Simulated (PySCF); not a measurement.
Identify the unknown among the candidates.

All candidates are C6H9NOS.

| technique | computed result |
| --- | --- |
| NMR, other nuclei | isotropic shieldings of nuclei other than C and H, by class: 92 (1 N), 305 (1 O), 195 (1 S) ppm [GIAO PBE0/pcSseg-1] |
| 13C NMR | chemical shifts (computed TMS as zero) by class: 141.9 (1 C), 125.6 (1 C), 124.2 (1 C), 110.1 (1 C), 54.2 (1 C), 37.1 (1 C) ppm [GIAO PBE0/pcSseg-1] |
| Rotational structure | rotational constants A, B, C: 3.205, 0.853, 0.748 GHz [GFN2-xTB] |
| Dipole | 4.70 D [PBE0/pcSseg-1] |
| 1H NMR | chemical shifts (computed TMS as zero) by class: 6.94 (1 H), 6.60 (1 H), 6.03 (1 H), 3.80 (3 H), 2.38 (3 H) ppm [GIAO PBE0/pcSseg-1] |

Electronic properties: PySCF, gas phase, density fitting. Levels stand in brackets. One conformer (not necessarily the lowest) at the GFN2-xTB geometry, without solvent, vibrations or thermal averaging. GFN2-xTB frequencies show an imaginary mode (26i cm⁻¹), so this geometry is no minimum at that level. NMR values are class means; diastereotopic atoms form classes of their own.

Question: Which candidate is it?
A. `CCOc1ccc(N)s1`
B. `N#C[C@@H]1CCC[S@](=O)C1`
C. `Cn1ccc([S@@](C)=O)c1`
D. `CCc1sncc1OC`

Answer: C. It is `Cn1ccc([S@@](C)=O)c1`. Numbering: `[CH3:1][n:2]1[cH:3][cH:4][c:5]([S@@:6]([CH3:7])=[O:8])[cH:9]1`. 6 carbons fall into 6 classes; from least to most shielded: substituted aromatic carbon [C5] (141.9 ppm), aromatic CH next to a ring nitrogen [C3] (125.6 ppm), aromatic CH next to a ring nitrogen [C9] (124.2 ppm), aromatic CH carbon [C4] (110.1 ppm), S-methyl carbon [C7] (54.2 ppm), N-methyl carbon [C1] (37.1 ppm). Hydrogen classes from least to most shielded: 1 H on an aromatic CH next to a ring nitrogen, C9 (6.94 ppm), 1 H on an aromatic CH next to a ring nitrogen, C3 (6.60 ppm), 1 H on an aromatic CH carbon, C4 (6.03 ppm), 3 H on an N-methyl carbon, C1 (3.80 ppm), 3 H on an S-methyl carbon, C7 (2.38 ppm, a mean of values up to 0.8 ppm apart in this geometry). The other shieldings belong to: 92 ppm, pyrrole-type nitrogen [N2]; 305 ppm, sulfinyl oxygen [O8]; 195 ppm, sulfinyl sulfur [S6]. The optimised geometry has point group C1 and is an asymmetric top.

The others, at the same levels:
- `N#C[C@@H]1CCC[S@](=O)C1` fails: its computed 13C shifts are 124.4 (1 C), 63.0 (1 C), 62.1 (1 C), 34.9 (1 C), 25.6 (1 C), 25.2 (1 C) ppm, 1H shifts are 3.36 (1 H), 3.21 (1 H), 2.58 (1 H), 2.52 (1 H), 2.17 (1 H), 2.03 (1 H), 1.99 (1 H), 1.48 (1 H), 1.41 (1 H) ppm and rotational constant A is 2.550 GHz (against 3.205 GHz).
- `CCc1sncc1OC` fails: its computed 13C shifts are 160.2 (1 C), 157.9 (1 C), 146.2 (1 C), 59.0 (1 C), 22.6 (1 C), 20.1 (1 C) ppm, 1H shifts are 8.05 (1 H), 4.12 (3 H), 2.86 (2 H), 1.20 (3 H) ppm and rotational constant A is 1.689 GHz (against 3.205 GHz).
- `CCOc1ccc(N)s1` fails: its computed 13C shifts are 157.9 (1 C), 146.8 (1 C), 105.5 (1 C), 103.5 (1 C), 69.8 (1 C), 17.4 (1 C) ppm, 1H shifts are 5.92 (1 H), 5.81 (1 H), 3.84 (2 H), 3.13 (2 H), 1.44 (3 H) ppm and rotational constant A is 3.998 GHz (against 3.205 GHz).

Each candidate is one conformer, not necessarily the lowest. The conformers computed, where there is a choice (atom-mapped SMILES and torsion angles):
- `[CH3:1][n:2]1[cH:3][cH:4][c:5]([S@@:6]([CH3:7])=[O:8])[cH:9]1`: C4–C5–S6–C7 75°
- `[CH3:1][CH2:2][c:3]1[s:4][n:5][cH:6][c:7]1[O:8][CH3:9]`: C1–C2–C3–S4 93°, C6–C7–O8–C9 1°
- `[CH3:1][CH2:2][O:3][c:4]1[cH:5][cH:6][c:7]([NH2:8])[s:9]1`: C1–C2–O3–C4 -179°, C2–O3–C4–C5 -174°, H–N8–C7–C6 -27°, H–N8–C7–C6 -159°

The conformers of `N#C[C@@H]1CCC[S@](=O)C1` aren't listed.

Time and hardware: 4 timed runs behind this (PBE0/pcSseg-1 NMR shielding; inputs of 18 atoms) took 36 to 81 s of wall time each, on one thread of various Arm Neoverse and Intel Xeon processors (where recorded). Some hosts were shared, so the times are rough.
